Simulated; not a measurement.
Neutral meitnerium inside a hard spherical wall (all orbitals vanish at R), configuration held at [Rn] 5f14 6d7 7s2 and not refilled when levels cross. All-electron calculation, scalar-relativistic Kohn-Sham, LDA (Slater exchange, Perdew-Wang correlation), spin-polarised, spherical densities, finite nucleus; open shells are filled with parallel spins first (spin-orbit coupling, left out, can overturn this in heavy ions); Fermi nuclear charge, rms radius 6.02 fm (estimated from 0.836 A^(1/3) + 0.57 fm). Program: a radial shooting solver on a logarithmic mesh with Libxc functionals. Eigenvalues in eV for spin up, with the zero of energy where the potential of the charges vanishes at infinity; a dash marks a level that is unbound or too diffuse for the functional's potential to be trusted. A positive occupied level is held by the wall or, in an anion where self-interaction has pushed it up, behind a barrier. The pressure on the wall is -dE/dV.

R (bohr)  E (hartree)  kinetic (hartree)    e(6p)    e(5f)   e(7s)   e(6d)  e(7p, empty)  e(7d, empty)  pressure (GPa)
free      -43568.8219          56325.532  -51.399  -50.191  -8.780  -6.718        -1.295             -               0
10        -43568.8218          56325.533  -51.392  -50.184  -8.775  -6.712        -1.199         2.990         0.00247
7         -43568.8161          56325.590  -51.143  -49.928  -8.573  -6.490        -0.402         6.676           0.400
6         -43568.7970          56325.745  -50.613  -49.375  -8.117  -6.020         0.749        10.057            2.37
5         -43568.7125          56326.310  -49.095  -47.759  -6.679  -4.655         3.707        16.952            15.4
4         -43568.3125          56328.474  -44.926  -43.169  -1.889  -0.672        12.284        33.174             118
3.5       -43567.6733          56331.528  -40.677  -38.328   4.197   3.808        22.445        49.861             366
3         -43566.0792          56338.662  -33.468  -29.930  16.993  12.282        42.656        79.740            1300
2.5       -43561.5902          56357.888  -19.676  -14.169  47.079  30.242        86.649        138.54            5610

Timing: 9 timed runs behind this took 0.36 to 0.43 s of wall time each (median 0.37 s), on one thread (processor not recorded).
